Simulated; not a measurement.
Computed with an electronic-structure code on PBE0-D4/def2-TZVP structures; ΔE is electronic, products minus reactants. CCSD(T)/CBS is the MP2 limit (def2-TZVPP, def2-QZVPP) plus CCSD(T) − MP2 in def2-TZVPP, frozen cores. DFT in def2-TZVPP. B3LYP here is the variant with VWN-RPA as its local correlation; programs differ in this. HSE06 is defined as in plane-wave codes. Scalar relativity is left out up to krypton. Each species was taken in one conformer, which may not be the lowest.

Reaction (redistribution): `[F][Zn][O][SiH3]` + `O[SiH]1BO1` → `[OH][Zn][O][SiH3]` + `F[SiH]1BO1`

`[F][Zn][O][SiH3]`:

```xyz
7

F     2.792    1.887   -1.598
Zn    1.458    0.892   -1.108
O     0.111   -0.137   -0.686
Si   -0.856   -0.557    0.554
H    -1.833   -1.569    0.077
H    -0.071   -1.138    1.680
H    -1.602    0.621    1.081
```

`O[SiH]1BO1`:

Cartesian coordinates in Å:
```
O -0.971 -0.527 1.329
Si 0.071 0.298 0.379
B -0.051 0.323 -1.502
O 0.745 -0.610 -0.936
H -0.648 -0.864 2.167
H 1.167 0.852 1.207
H -0.313 0.527 -2.644
```

`[OH][Zn][O][SiH3]`:

Cartesian coordinates in Å:
```
O 1.245 1.868 2.359
Zn 0.363 0.809 1.261
O -0.664 -0.175 0.234
Si -0.751 -0.861 -1.234
H 2.159 1.625 2.513
H -2.084 -1.498 -1.400
H -0.565 0.141 -2.323
H 0.297 -1.910 -1.408
```

`F[SiH]1BO1`:

Cartesian coordinates in Å:
```
F 0.674 0.357 -1.912
Si -0.192 -0.201 -0.699
B 0.409 -0.179 1.087
O -0.262 0.900 0.621
H -1.531 -0.492 -1.245
H 0.902 -0.386 2.148
```

Q: Is it downhill or uphill in electronic energy at CCSD(T)/CBS, and by how much? (Best estimate.)

A: the program gave: Downhill: ΔE = -7.6 kJ/mol.

Q: What do these levels give: r2SCAN-D4, B97M-V, B3LYP-D4, HSE06-D4, BLYP, HF/CBS(def2)? (Best estimate.)

A: Computed: r2SCAN-D4 -9.6, B97M-V -8.2, B3LYP-D4 -8.4, HSE06-D4 -7.0, BLYP -10.9, HF/CBS(def2) 2.2 kJ/mol.

Largest T1 diagnostic among the species: 0.017.

In def2-TZVPP, CCSD(T) changes the Hartree–Fock value by −10.2 kJ/mol (the triples alone add −1.3 kJ/mol) and MP2 by −12.6 kJ/mol. From BLYP to BHLYP (50 % exact exchange), in def2-TZVPP and without D4, ΔE moves by +5.0 kJ/mol. At CCSD(T), def2-SVP lies +12.5 kJ/mol from the extrapolated value and def2-TZVPP −2.4 kJ/mol.

Wall times of runs on species here (6 to 8 atoms): CCSD(T)/def2-SVP single point (2 runs), 1.6 s each on 2 threads; B3LYP-D4/def2-TZVPP single point (4 runs), 2.9 to 4.7 s each on 2 to 4 threads; r2SCAN-D4/def2-TZVPP single point (4 runs), 3 to 4.5 s each on 2 to 4 threads; MP2/def2-QZVPP single point (2 runs), 11 to 12 s each on 2 threads; PBE0-D4/def2-TZVP relaxation (4 runs), 21 to 67 s each on 2 to 4 threads; PBE0-D4/def2-TZVP vibrational analysis (4 runs), 62 to 75 s each on 2 to 4 threads. They ran on Arm Neoverse V1 or Arm Neoverse V2 (where recorded). Some hosts were shared with other jobs. The program was a development build.
